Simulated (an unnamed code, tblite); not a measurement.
Species of one formula, C$_{4}$H$_{14}$N$_{2}$Si (singlet), each relaxed with PBE-D4/def2-SVP in the unnamed code.

The xTB rows come from tblite. LC-ωPBE has ω = 0.4 bohr⁻¹. Correlated methods freeze 11 core orbitals.

Other spin states weren't relaxed.

A: SiH2(NHEt)2 (C₄H₁₄N₂Si)

```xyz
21

C     1.711   -1.237   -1.807
C     1.077   -2.034   -2.953
C    -1.400    1.775    1.613
C    -1.367    1.541    3.128
N     0.864   -0.193   -1.252
N    -0.267    1.220    0.889
Si   -0.194   -0.341    0.123
H     0.413   -1.504    0.882
H    -1.656   -0.665   -0.107
H     0.675    0.575   -1.903
H     2.674   -0.796   -2.155
H     1.981   -1.932   -0.981
H     0.154   -2.550   -2.615
H     1.777   -2.800   -3.349
H     0.797   -1.367   -3.795
H     0.625    1.674    1.106
H    -1.476    2.869    1.413
H    -2.326    1.328    1.192
H    -1.368    0.456    3.362
H    -2.243    2.004    3.628
H    -0.452    1.979    3.580
```

B: SiMe2(NHMe)2 (C4H14N2Si)

```xyz
21

C    -1.1611    1.9332    0.2165
C     1.1304    0.6502    1.8524
C     0.6334   -0.0318   -2.3629
C    -0.6053   -2.3222    0.4773
N     1.0724    0.1929   -0.9997
N    -1.0634   -0.9493    0.3944
Si   -0.0054    0.4415    0.3538
H    -0.5750    2.8740    0.1720
H    -1.8468    2.0094    1.0867
H    -1.7817    1.8776   -0.7015
H     0.5308    0.8016    2.7734
H     1.8033    1.5271    1.7457
H     1.7639   -0.2478    2.0051
H     2.0362    0.5214   -0.9136
H     1.2851   -0.7581   -2.8996
H    -0.3859   -0.4712   -2.3450
H     0.5832    0.8919   -2.9911
H    -2.0326   -0.8078    0.6857
H    -1.2409   -3.0137   -0.1212
H     0.4196   -2.3858    0.0555
H    -0.5602   -2.7330    1.5163
```

C: Si(NMe2)2H2 (C4H14N2Si)

```xyz
21

C     1.223    1.683    1.270
C     2.143    0.848   -0.821
C    -2.323   -0.473    0.596
C    -1.418   -1.291   -1.509
N     1.404    0.548    0.388
N    -1.178   -1.015   -0.107
Si    0.445   -0.911    0.551
H     2.205    2.123    1.568
H     0.701    1.376    2.199
H     0.627    2.509    0.806
H     2.295   -0.071   -1.423
H     1.631    1.598   -1.475
H     3.152    1.263   -0.584
H    -2.655    0.519    0.196
H    -2.092   -0.338    1.672
H    -3.201   -1.159    0.525
H    -0.525   -1.756   -1.973
H    -2.270   -2.001   -1.639
H    -1.668   -0.375   -2.101
H     0.274   -1.104    2.033
H     1.228   -1.972   -0.172
```

Problem. Estimate which lies lowest at each level, and how far above it the others are (kcal/mol).

Solution. 
```
                level     A     B     C
             GFN1-xTB   0.0  16.5  29.4
             GFN2-xTB   0.0  17.8   3.6
            HF/STO-3G  24.0   0.0  28.0
         HF/def2-TZVP  15.4   0.0  32.9
LDA (SPW92)/def2-TZVP  17.6   0.0  31.5
      PBE-D4/def2-SVP  15.8   0.0  28.3
     PBE-D4/def2-TZVP  19.1   0.0  33.2
  r2SCAN-D4/def2-TZVP  20.3   0.0  35.8
     PBE0-D4/def2-SVP  16.7   0.0  30.2
    PBE0-D4/def2-TZVP  19.4   0.0  34.5
    LC-ωPBE/def2-TZVP  18.9   0.0  35.5
    ωB97M-V/def2-TZVP  20.0   0.0  35.4
    RPA@PBE/def2-TZVP  17.3   0.0  30.6
        MP2/def2-TZVP  19.6   0.0  34.3
```
Point groups (tolerance 0.1 Å): A C2, B not assigned, C not assigned. From def2-SVP to def2-TZVP the PBE0 values move by up to 4.3 kcal/mol, so results in the small set are rough.

Time and hardware: timed runs behind this (inputs of 21 atoms) on Arm Neoverse V1. For example: PBE0-D4/def2-SVP single point in the unnamed code (3 runs), 3.3 to 3.6 s each on 4 threads; PBE-D4/def2-TZVP single point in the unnamed code (3 runs), 5.5 to 6 s each on 4 threads; PBE0-D4/def2-TZVP single point in the unnamed code (3 runs), 7.5 to 9.5 s each on 4 threads; MP2/def2-TZVP single point in the unnamed code (3 runs), 8 to 10 s each on 4 threads; wB97M-V/def2-TZVP single point in the unnamed code (3 runs), 20 to 22 s each on 4 threads. Each time covers all that its run computed. The hosts were shared, so the times are rough. The unnamed code was a development build.
